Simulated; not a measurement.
Reactions of `[CH3][GeH2][CH2]Cl`.

Gas-phase electronic energies from the program, PBE0-D4/def2-TZVP geometries. CCSD(T)/CBS adds triple-zeta CCSD(T) − MP2 to the extrapolated MP2 energy (def2 sets, frozen cores). This one scheme is used for every species. DFT in def2-TZVPP. Elements past krypton have def2 core potentials. For Ge, I, Se outer-core shells are correlated without core-valence functions, which leaves a few kJ/mol of doubt a bond. Scalar relativity is left out up to krypton. Each species was taken in one conformer, which may not be the lowest.

| reaction | PBE0-D4 (kJ/mol) | PBE-D4 (kJ/mol) |
| --- | --- | --- |
| `[CH3][GeH2][CH2]Cl` + `C#COC=C` → `C#C[O][GeH2][CH3]` + `C=CCCl` | -95 | -91 |
| `[CH3][GeH2][CH2]Cl` + `C=C=C(N)F` → `[NH2][GeH2][CH2]Cl` + `C=C=C(C)F` | -27 | -24 |
| `[CH3][GeH2][CH2]Cl` + `N[SiH2][SiH2]Cl` → `[CH3][GeH2][SiH2]Cl` + `N[SiH2]CCl` | -34 | -32 |
| `[CH3][GeH2][CH2]Cl` + `F[Si](F)(F)[SeH]` → `Cl[CH2][GeH2][SeH]` + `C[Si](F)(F)F` | -34 | -32 |
| `[CH3][GeH2][CH2]Cl` + `CCI` → `[CH3][GeH2][I]` + `CCCCl` | -123 | -115 |
| `[CH3][GeH2][CH2]Cl` + `C#[C][Al]([C]#C)[C]#C` → `C#[C][GeH2][CH2]Cl` + `C#[C][Al]([CH3])[C]#C` | 30 | 30 |
| `[CH3][GeH2][CH2]Cl` + H₂Se → `[CH3][GeH2][SeH]` + `CCl` | -83 | -81 |
| `[CH3][GeH2][CH2]Cl` + `C#N` → `[CH3][GeH2][C]#N` + `CCl` | -50 | -47 |
| `[CH3][GeH2][CH2]Cl` + `BB(C)F` → `[F][GeH2][CH2]Cl` + `BB(C)C` | 65 | 62 |
| `[CH3][GeH2][CH2]Cl` + `ClB[SeH]` → `C[Se]BCl` + `Cl[CH2][GeH3]` | 33 | 31 |

Question: Give the CCSD(T)/CBS values in the same order. (Best estimate.)

Answer: the program gave: -99, -37, -34, -31, -114, 34, -78, -47, 69, 35 kJ/mol.

Largest T1 diagnostic: 0.014, for `C#N`.

Wall-clock times of runs on species here (3 to 12 atoms): PBE-D4/def2-TZVPP single point (30 runs), 0.35 to 4.2 s each; PBE0-D4/def2-TZVPP single point (30 runs), 0.3 to 5.5 s each; PBE0-D4/def2-TZVP relaxation (30 runs), 1.3 to 76 s each; PBE0-D4/def2-TZVP vibrational analysis (22 runs), 3.6 s to 4.5 min each; CCSD(T)/def2-TZVPP single point (30 runs), 0.6 s to 7.6 min each. They ran on 2 to 4 threads of various AMD EPYC, Arm Neoverse and Intel Xeon processors (where recorded). Some hosts were shared with other jobs. The program was a development build.
